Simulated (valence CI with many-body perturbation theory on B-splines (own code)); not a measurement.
## Md²⁸⁺: magnetic and hyperfine properties of the levels

Method: relativistic CI+MBPT: five valence electrons over a frozen Dirac-Fock core [Xe] 4f14, a basis of 7 s, 7 p, 8 d, 6 f, 4 g, 1 h functions for each j, with the one-electron correlation potential Σ1, the two-electron term Σ2, the three-electron term Σ3, Breit, model QED; selected CI, second order for the rest, scaled by the run's own slope (own B-spline code, finite nucleus).

No measured spectrum was set against this ion. As an estimate, large intervals hold to a few tenths of a per cent, small ones and those within an open d or f shell to about a per cent. Among the levels kept, up to 410 cm⁻¹ of a level comes from second order outside the variational space, and about a tenth of that is noise between levels of different J, which matters for small intervals. Excitations out of the core, of the other parity, are not computed and may begin above about 100 eV (a cautious bound); beyond it only levels of the ground parity were kept, without lifetimes.

A/g_I is the dipole constant over the nuclear g factor μ/I (μ in nuclear magnetons, uniformly magnetised nucleus), B/Q the quadrupole constant per barn. Both hold the static response of the core; the bare values leave it out. Large factors of s and p1/2 electrons are usually good to 5 to 10 %; those of open d and f shells near neutrality can be off by tens of per cent, and small factors of p3/2, d and f electrons come from cancelling terms and can be off by a factor of two or in sign, in half-filled shells by more. B is blank for J = 1/2, where it vanishes, and for nearly pure S terms. Energies count from the lowest level.

Levels are named by their leading jj configuration (3d3/2^4 stands for four electrons in 3d with j = 3/2), which in mixed levels can hold well under half, so a name can repeat and another be missing. Letters in brackets count levels of one name in rising energy.

```csv
Level,E (cm⁻¹),g,A/g_I (MHz),A/g_I bare,B/Q (MHz/b),B/Q bare
(5d3/2^4 5d5/2) J=5/2,0,1.280,4550,7000,15400,13600
(5d3/2^3 5d5/2^2) J=5/2 [a],130710,1.343,1220,3790,5140,4420
(5d3/2^3 5d5/2^2) J=7/2 [a],155770,1.174,6670,8130,19500,17800
(5d3/2^3 5d5/2^2) J=3/2 [a],158860,1.153,9140,10900,14600,13300
(5d3/2^3 5d5/2^2) J=11/2,162050,1.105,9780,11000,-2880,-3150
(5d3/2^3 5d5/2^2) J=9/2,170810,1.139,8340,9710,18000,16300
(5d3/2^3 5d5/2^2) J=5/2 [b],177490,1.130,8840,10200,-1110,-893
(5d3/2^3 5d5/2^2) J=1/2,184370,1.763,-11500,-6090,,
(5d3/2^3 5d5/2^2) J=7/2 [b],186720,1.070,11200,12200,-21400,-19500
(5d3/2^3 5d5/2^2) J=3/2 [b],221990,0.799,20200,19500,-19700,-18000
(5d3/2^2 5d5/2^3) J=5/2 [a],284790,1.325,415,2560,887,809
(5d3/2^2 5d5/2^3) J=7/2 [a],303260,1.216,5280,7010,-581,-533
(5d3/2^2 5d5/2^3) J=11/2,307490,1.097,9630,10700,222,218
(5d3/2^2 5d5/2^3) J=9/2 [a],310140,1.148,7790,9140,-1710,-1570
(5d3/2^2 5d5/2^3) J=1/2 [a],316470,0.459,34200,31900,,
(5d3/2^2 5d5/2^3) J=13/2,320880,1.074,10600,11600,-26.7,-4.87
(5d3/2^2 5d5/2^3) J=3/2 [a],322020,1.171,7350,8920,72.6,4.56
(5d3/2^2 5d5/2^3) J=5/2 [b],323550,1.020,12500,13100,-1870,-1630
(5d3/2^2 5d5/2^3) J=9/2 [b],337540,1.110,9230,10400,538,503
(5d3/2^2 5d5/2^3) J=7/2 [b],340950,0.990,13800,14300,-604,-511
(5d3/2^2 5d5/2^3) J=5/2 [c],343310,1.056,11200,12000,1500,1290
(5d3/2^2 5d5/2^3) J=3/2 [b],344500,0.866,18100,17800,1450,1380
(5d3/2^2 5d5/2^3) J=1/2 [b],356500,1.760,-13700,-8670,,
(5d3/2^2 5d5/2^3) J=7/2 [c],359060,1.037,12100,12900,406,344
(5d3/2^2 5d5/2^3) J=9/2 [c],376290,1.107,9370,10500,4720,4420
(5d3/2^2 5d5/2^3) J=3/2 [c],403580,1.188,6530,8150,-3840,-3540
(5d3/2^2 5d5/2^3) J=5/2 [d],413000,1.189,6500,8130,3490,3280
(5d3/2 5d5/2^4) J=5/2 [a],461900,1.245,2940,4560,-6210,-5450
(5d3/2 5d5/2^4) J=7/2 [a],481230,1.190,6330,7920,-21400,-19500
(5d3/2 5d5/2^4) J=3/2 [a],486140,1.008,11500,11800,-15200,-13800
(5d3/2 5d5/2^4) J=11/2,487870,1.077,10300,11200,2650,2960
(5d3/2 5d5/2^4) J=9/2,499510,1.120,8690,9840,-21500,-19500
(5d3/2 5d5/2^4) J=5/2 [b],508370,1.114,8930,10100,3160,2840
(5d3/2 5d5/2^4) J=7/2 [b],514530,1.020,12100,12700,24100,22000
(5d3/2 5d5/2^4) J=1/2,526880,1.344,-5140,-3980,,
(5d3/2 5d5/2^4) J=3/2 [b],561670,0.861,19300,19200,22700,20700
(5d5/2^5) J=5/2,656290,1.161,6500,7740,-20500,-18400
(5d3/2^4 6s) J=1/2,1419900,2.168,878000,833000,,
(5d3/2^3 5d5/2 6s) J=3/2 [a],1556500,1.724,275000,263000,4750,4170
(5d3/2^3 5d5/2 6s) J=1/2,1569800,1.259,-289000,-271000,,
```

Cost: the calculation behind this took 17 min of wall time on one thread of Intel Xeon at 2.3 GHz. The host was shared, so the time is rough.
